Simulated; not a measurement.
BH5O (SMILES B.O) moved off its minimum; all values from the program, cores frozen in correlated methods.
(charge 0, multiplicity 1)
```xyz
7

B      0.87181     0.09768     0.40707
H      1.19995    -1.04596     0.44116
H      1.37820     0.74821    -0.44987
H      0.60836     0.58696     1.44962
O     -0.66095    -0.18467    -0.26740
H     -0.58524    -0.46784    -1.15056
H     -1.07030     0.73442    -0.32657
```

Forces at PBE/def2-TZVPP (eV/Å):

```
atom      Fx      Fy      Fz
----  ------  ------  ------
B1    -0.294  -0.775  -0.500
H2     0.542  -0.354   0.190
H3     0.418   0.455  -0.180
H4    -0.084   0.380   0.468
O5    -1.387   2.494   2.133
H6     0.379  -0.831  -2.215
H7     0.426  -1.368   0.103
```

Q: Give the forces (eV/Å), the total energy and the dipole at CCSD(T)/cc-pVTZ.

A: 
```tsv
atom	Fx	Fy	Fz
B1	-0.229	-0.841	-0.487
H2	0.517	-0.200	0.187
H3	0.345	0.384	-0.050
H4	-0.059	0.338	0.315
O5	-1.498	2.759	1.776
H6	0.323	-0.663	-1.825
H7	0.601	-1.777	0.084
```
Energy -102.8917 hartree, dipole 4.23 D.
